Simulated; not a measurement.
Gas-phase electronic energies from the program, PBE0-D4/def2-TZVP geometries. CCSD(T)/CBS adds triple-zeta CCSD(T) − MP2 to the extrapolated MP2 energy (def2 sets, frozen cores). This one scheme is used for every species. DFT in def2-TZVPP. One conformer a species, not always the lowest.

`CC[Si]O` → `O[SiH]` + `C=C`  (β-hydride elimination)

```csv
level,ΔE (kJ/mol)
revPBE-D4,153.8
ωB97X-V,155.7
```

(1) What does CCSD(T)/CBS give? (Estimate.)

Largest T1 diagnostic among the species: 0.016.

## Answers

(1) Computed: +144.5 kJ/mol. The listed levels differ from it by 9.3, 11.2 kJ/mol.

From BLYP to BHLYP (50 % exact exchange), in def2-TZVPP and without D4, ΔE moves by +25.1 kJ/mol. Leaving LDA and LC-ωPBE aside and taking each functional with its dispersion term where it has one, the values, not all of them listed here, spread over 34.8 kJ/mol, from BLYP-D4 to PBE0-D4. LDA lies +46.1 kJ/mol from PBE without D4. At CCSD(T), def2-SVP lies −7.8 kJ/mol from the extrapolated value and def2-TZVPP −3.4 kJ/mol.

CCSD(T)/CBS has its own doubt, a few kJ/mol and more with outer-core shells, so smaller differences from it don't rank the levels.

Wall-clock times of runs on species here (4 to 10 atoms): CCSD(T)/def2-SVP single point (3 runs), 0.2 to 1.9 s each; PBE0-D4/def2-TZVP vibrational analysis (3 runs), 6 to 71 s each. They ran on 2 to 4 threads of AMD EPYC 7R13 or Arm Neoverse V2. The hosts were shared, and the program was a development build.
